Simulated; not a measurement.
C2H7BFN, singlet: at the end structure of a reaction step.

The input file, in.yaml:

```yaml
crystal:
  periodic: [false, false, false]
  atoms:
    - {symbol: B, position_ang: [-0.918877, 2.231132, 0.260859]}
    - {symbol: C, position_ang: [0.765199, -0.829730, 0.725435]}
    - {symbol: C, position_ang: [0.045833, -1.451506, -0.458618]}
    - {symbol: N, position_ang: [-0.677484, 2.344394, -0.943662]}
    - {symbol: H, position_ang: [1.342705, 0.046891, 0.421580]}
    - {symbol: F, position_ang: [-1.180294, 2.120036, 1.522474]}
    - {symbol: H, position_ang: [1.458602, -1.535554, 1.189118]}
    - {symbol: H, position_ang: [0.061609, -0.511648, 1.499296]}
    - {symbol: H, position_ang: [0.753066, -1.784168, -1.222302]}
    - {symbol: H, position_ang: [-0.543536, -2.320554, -0.156316]}
    - {symbol: H, position_ang: [-0.632230, -0.735944, -0.929361]}
    - {symbol: H, position_ang: [-0.474592, 2.426552, -1.908605]}
basis:
  gaussian: {orbitals: def2-TZVPP}
hamiltonian: {xc: {name: BHLYP}, dispersion: d4}
```

Run by:

```bash
dft run in.yaml --threads 4 --pin off --events-out ev --progress --plain --max-ram 9574MiB
```

What the program printed:

```
Functional definition: BHLYP
  name "BHLYP"
  cite "Becke, J. Chem. Phys. 98, 1372 (1993) doi:10.1063/1.464304"
  cite "Becke, Phys. Rev. A 38, 3098 (1988) doi:10.1103/PhysRevA.38.3098"
  cite "Lee, Yang & Parr, Phys. Rev. B 37, 785 (1988) doi:10.1103/PhysRevB.37.785"
  parameter a = 0.5
  exchange = (1 - a)*b88_x + a*exact_x
  correlation = lyp_c
1408 factors; their error is unknown
mean field evaluation 1: about -7061.6757 eV, gradient 7.3e1 eV
mean field evaluation 2: about -7058.3747 eV, gradient 8.0e1 eV
mean field evaluation 4: about -7072.1279 eV, gradient 3.6e0 eV
mean field evaluation 8: about -7072.1490 eV, gradient 7.6e-2 eV
mean field evaluation 16: about -7072.1848 eV, gradient 3.0e-5 eV
mean field -7072.18483746 eV, -259.8979990776 hartree, gradient 3.0e-5 eV, S^2 0.000000; 0 other end points of the search recorded, 0 dependent functions left out
reference -7072.18503731 eV, -259.8980064221 hartree; 20, 20 occupied and 233, 233 virtual orbitals, 1408 factors
Total energy: -7072.35890161 eV, -259.9043958172 hartree
```

The run took about 1.9 s on 4 CPU threads of an Arm Neoverse V2 (shared host).
